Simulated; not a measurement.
Cost and result up the ladder for NbCpO(NMe2)2 (C9H17N2NbO) (30 atoms). Charge 0, multiplicity 1. Geometry: r2SCAN-D4/def2-SVP.

Cartesian coordinates in Å:
```
Nb -0.5933 0.3223 0.2830
C -0.7554 -1.9990 -0.8743
C -1.6296 -1.1103 -1.5550
C -2.6585 -0.7239 -0.6519
C -2.4099 -1.3613 0.5929
C -1.2277 -2.1409 0.4575
H 0.1309 -2.4762 -1.2956
H -1.5320 -0.7813 -2.5904
H -3.4771 -0.0353 -0.8650
H -3.0049 -1.2463 1.4998
H -0.7671 -2.7437 1.2414
O -1.4944 1.5435 1.0895
N 0.3075 1.3260 -1.2014
C 0.0741 2.7228 -1.5083
C 1.2218 0.7097 -2.1339
H 1.0238 3.2971 -1.4934
H -0.6105 3.1714 -0.7758
H -0.3649 2.8491 -2.5212
H 1.4035 -0.3493 -1.8850
H 0.8391 0.7464 -3.1775
H 2.2071 1.2209 -2.1299
N 0.8635 -0.1049 1.5931
C 1.9162 -1.0551 1.3207
C 0.9488 0.4357 2.9346
H 2.9178 -0.5889 1.4282
H 1.8503 -1.4507 0.2933
H 1.8835 -1.9230 2.0153
H 0.1494 1.1688 3.1084
H 0.8640 -0.3634 3.7020
H 1.9240 0.9398 3.0988
```

The program on 4 threads of Arm Neoverse V2 on a shared host. Times are rough, and most runs start from the orbitals of an earlier one. PBE0-D4/def2-TZVP serves as the yardstick here, not as an exact answer. Differences are given only for rows in sets of like size (and for xTB, whose basis is part of the method), since another set adds its own error. Binding counts from free atoms at the same level (Nb sextet, C triplet, H doublet, O triplet, N quartet; other spins of the atoms weren't run), without zero-point energy or a counterpoise term.

In the def2 sets Nb takes a core potential; there is no spin–orbit coupling. Correlated methods freeze 12 core orbitals; core or outer-core shells of Nb are correlated, in sets that lack core-valence functions. The rows differ in basis, and correlated rows in double-zeta sets carry the largest basis error.

Correlated methods converge slowly with the basis, most of all in double-zeta sets.

| level | functions | binding energy per atom (eV) | difference from PBE0-D4/def2-TZVP (eV) | remarks |
| --- | --- | --- | --- | --- |
| PBE-D4/def2-SVP | 284 | 4.62 | – | – |
| PBE0-D4/def2-TZVP | 514 | 4.45 | 0.00 | – |
| r2SCAN-D4/def2-TZVP | 514 | 4.44 | -0.02 | – |
| PBE0-D4/def2-SVP | 284 | 4.51 | – | – |
| PBE-D4/def2-TZVP (with forces) | 514 | 4.57 | 0.11 | – |
| MP2/def2-SVP | 284 | 4.35 | – | test for broken spin undecided |

(1) Estimate how long each takes.

## Answers

(1) PBE-D4/def2-SVP 7.5 s; PBE0-D4/def2-SVP 14 s; MP2/def2-SVP 14 s; PBE-D4/def2-TZVP (with forces) 18 s; r2SCAN-D4/def2-TZVP 28 s; PBE0-D4/def2-TZVP 34 s. On shared hardware such times vary by a factor of up to 3.
